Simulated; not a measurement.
Reaction (formal exchange of groups at the Se–C bond): `NC([SiH3])[SeH]` + `BF` → `FB[SeH]` + `NC[SiH3]`

Gas-phase electronic energies from the program, PBE0-D4/def2-TZVP geometries. CCSD(T)/CBS is the MP2 limit (def2-TZVPP, def2-QZVPP) plus CCSD(T) − MP2 in def2-TZVPP, frozen cores. This one scheme is used for every species. For Se outer-core shells are correlated without core-valence functions, which leaves a few kJ/mol of doubt a bond. Scalar relativity is left out up to krypton. Each species was taken in one conformer, which may not be the lowest.

`NC([SiH3])[SeH]`:

Z-matrix (Å, degrees):
```
C
Si 1 1.890
Se 1 1.979 2 110.7
N 1 1.453 2 114.6 3 -119.6
H 1 1.092 2 111.0 3 117.9
H 2 1.486 1 107.9 3 65.1
H 2 1.488 1 112.4 3 -56.1
H 2 1.491 1 108.8 3 -177.1
H 3 1.471 1 96.1 2 31.8
H 4 1.013 1 111.7 2 44.8
H 4 1.012 1 111.1 2 -76.7
```

`BF`:

Z-matrix (Å, degrees):
```
B
F 1 1.317
H 1 1.197 2 117.8
H 1 1.198 2 117.8 3 -180.0
```

`FB[SeH]`:

Cartesian coordinates in Å:
```
F 0.193 1.073 1.481
B 0.018 0.116 0.588
Se 0.122 0.591 -1.284
H -0.197 -1.001 0.950
H -0.136 -0.780 -1.734
```

`NC[SiH3]`:

Cartesian coordinates in Å:
```
N -1.465 0.302 0.232
C -0.217 -0.375 0.564
Si 1.084 -0.016 -0.750
H -1.341 1.306 0.226
H -2.187 0.095 0.911
H -0.389 -1.457 0.557
H 0.192 -0.136 1.559
H 1.242 1.458 -0.898
H 0.687 -0.585 -2.063
H 2.395 -0.591 -0.340
```

| species | CCSD(T)/CBS(def2) energy (Eh) |
| --- | --- |
| `NC([SiH3])[SeH]` | -2786.72687 |
| `BF` | -125.82039 |
| `FB[SeH]` | -2526.56401 |
| `NC[SiH3]` | -386.02732 |

Problem. Work out ΔE.

Solution. ΔE = (-2526.56401) + (-386.02732) − (-2786.72687) − (-125.82039) = -0.04407 Eh = -1.20 eV.

Largest T1 diagnostic among the species: 0.013.

The D4 term adds +0.09 eV with B3LYP and +0.05 eV with PBE0; it sums over pairs of atoms, weighted by their polarisabilities, and B3LYP, whose exchange is more repulsive, gets the larger term. In def2-TZVPP, CCSD(T) changes the Hartree–Fock value by +0.07 eV (the triples alone add +0.02 eV) and MP2 changes it by +0.10 eV.

B3LYP here is the variant with VWN-RPA as its local correlation; programs differ in this.

Wall times of runs on species here (4 to 11 atoms): PBE0-D4/def2-TZVPP single point (4 runs), 0.3 to 3.6 s each on 2 to 4 threads; CCSD(T)/def2-QZVPP single point, 4.8 s on 2 threads; MP2/def2-QZVPP single point (3 runs), 8 to 25 s each on 2 to 4 threads; PBE0-D4/def2-TZVP relaxation (4 runs), 1.9 to 51 s each on 2 to 4 threads; CCSD(T)/def2-TZVPP single point (4 runs), 0.8 s to 3 min each on 2 to 4 threads; PBE0-D4/def2-TZVP vibrational analysis (3 runs), 2.1 to 81 s each on 2 threads. They ran on Arm Neoverse V1 or Arm Neoverse V2 (where recorded). Some hosts were shared, and the program was a development build.
